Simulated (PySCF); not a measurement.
**Finite-field polarisability of At⁻ (astatine, charge -1)**

[Rn], closed-shell 1S. All numbers are calculated (PySCF 2.14, a scalar-relativistic core potential, in def2-QZVPPD with the def2 core potential (60 electrons) (8s7p5d4f1g, 91 functions)). Frozen: 5s2 5p6 5d10. Energy changes in a uniform field (μhartree):

```tsv
axis	F (au)	HF	MP2	CCSD	CCSD(T)
x	0.0016	-94.551	-99.963	-98.142	-99.935
x	0.0032	-378.472	-400.191	-392.918	-400.121
```

Q: Derive α along x at CCSD(T) from the two fields.

A: With ΔE = −αF²/2 − γF⁴/24, α = −(16 ΔE(F) − ΔE(2F))/(6F²) = 78.05 bohr³.

Q: And the mean polarisability at each level?

A: HF 73.85, MP2 78.07, CCSD 76.65, CCSD(T) 78.05 bohr³.

The polarisability of an anion needs two sets of diffuse s and p functions; this basis lacks them, so these values show the method and not the converged property.
